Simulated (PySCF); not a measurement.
Molecule: 3-chloropyridine (Clc1cccnc1, C$_{5}$H$_{4}$ClN).

Bonds (- single, = double, # triple, : aromatic): Cl1-C2, C2:C3, C3:C4, C4:C5, C5:N6, N6:C7, C7:C2. C3 carries H8; C4 carries H9; C5 carries H10; C7 carries H11.

Frames of a GFN2-xTB Langevin trajectory at 400 K; GIAO PBE0/pcSseg-1 shieldings in PySCF 2.14, gas phase, non-relativistic; equivalent atoms averaged within each frame.

δ = σ(ref) − σ, references computed at the same level: HCl for ³⁵Cl (σref 949.78); ¹³C (σref 186.93), ¹H (σref 31.72) vs TMS; ¹⁵N (σref 267.73) vs NH3. The references are static minima.

Q: How do the shifts (ppm) fluctuate along the trajectory?

A: 
| time (fs) | Cl1 | C5 | C7 | C2 | C3 | C4 | N6 | H11 | H10 | H8 |
| --- | --- | --- | --- | --- | --- | --- | --- | --- | --- | --- |
| optimised geometry | 213 | 153.1 | 155.4 | 143.4 | 142.3 | 129.1 | 365.4 | 8.91 | 8.79 | 7.86 |
| 250 | 262 | 155.9 | 154.6 | 154.3 | 144.8 | 131.0 | 370.4 | 9.14 | 8.53 | 8.26 |
| 425 | 226 | 159.7 | 158.8 | 144.8 | 149.6 | 133.6 | 395.8 | 8.55 | 8.91 | 8.16 |
| 625 | 226 | 153.9 | 160.4 | 141.0 | 143.0 | 133.4 | 401.3 | 9.47 | 8.69 | 9.13 |
| 800 | 215 | 155.2 | 165.0 | 144.6 | 142.0 | 137.9 | 385.8 | 9.77 | 9.65 | 8.64 |
| 1000 | 290 | 153.7 | 153.7 | 150.6 | 149.9 | 134.7 | 384.4 | 9.53 | 9.17 | 8.69 |
| mean of frames | 244 | 155.7 | 158.5 | 147.1 | 145.9 | 134.1 | 387.5 | 9.29 | 8.99 | 8.57 |
| standard deviation | 31 | 2.4 | 4.6 | 5.3 | 3.7 | 2.5 | 11.9 | 0.47 | 0.44 | 0.39 |

5 frames give an uncertainty of the mean of about the standard deviation over 2.2 at best, since frames this close in time may not be independent; classical motion lacks zero-point vibration, and the reference would need the same averaging.

Time and hardware: 6 timed runs behind this (PBE0/pcSseg-1 NMR shielding; inputs of 11 atoms) took 11 to 16 s of wall time each (median 11 s), on one thread of Arm Neoverse V1 (where recorded). Some hosts were shared, so the times are rough.
